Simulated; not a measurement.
All-electron atom: the niobium ion Nb+ in [Kr] 4d3.75 5d0.25 (fractional occupations, a model configuration).

All-electron calculation, scalar-relativistic Kohn-Sham, PBE, spin-polarised, spherical densities, finite nucleus; open shells are filled with parallel spins first (spin-orbit coupling, left out, can overturn this in heavy ions); Fermi nuclear charge, rms radius 4.324 fm. Program: a radial shooting solver on a logarithmic mesh with Libxc functionals.

Energy parts (hartree):
part                       energy
total                 -3819.33932
kinetic                3932.42292
electron-nucleus      -9190.37781
Hartree                1557.20488
exchange-correlation   -118.58931

Orbitals (lengths in bohr, moments of r in powers of bohr):
orbital,occ.,eigenvalue (hartree),<1/r>,<r^2>
1s down,1,-691.4627,42.40,0.001757
1s up,1,-691.4621,42.40,0.001757
2s up,1,-96.96296,9.526,0.02945
2s down,1,-96.95101,9.526,0.02944
2p up,3,-86.60899,9.272,0.02318
2p down,3,-86.60025,9.273,0.02318
3s up,1,-16.41241,3.252,0.2251
3s down,1,-16.40624,3.252,0.2251
3p up,3,-13.02814,3.091,0.2315
3p down,3,-13.02124,3.090,0.2314
3d up,5,-7.49726,2.854,0.2262
3d down,5,-7.48631,2.854,0.2260
4s up,1,-2.46041,1.166,1.536
4s down,1,-2.38766,1.177,1.512
4p up,3,-1.58828,1.024,1.960
4p down,3,-1.50471,1.036,1.929
4d up,3.75,-0.42127,0.6734,4.770
5s up,0,-0.39741,0.3928,12.15
4d down,0,-0.32540,0.6723,4.879
5p up,0,-0.25030,0.3054,19.84
5d up,0.25,-0.10677,0.1698,64.82

The highest occupied level is 5d up at -2.905 eV. The configuration is held as typed, so some empty levels lie below it. The electron density at the nucleus is 8.406e+04 e/bohr^3 (large components only). The density falls to 0.001 e/bohr^3 at r = 3.97 bohr. Summed over all electrons, <r^2> = 53.11 bohr^2, which gives a Langevin (diamagnetic) susceptibility term of -42.1 x 10^-6 cm^3/mol. The spin density at the nucleus is -2.929 e/bohr^3 (1s -0.004, 2s -0.583, 3s 0.368, 4s -2.710). Spin moment in Bohr magnetons: 4.

Time and hardware: the run behind this took 0.14 s of wall time on one thread (processor not recorded).
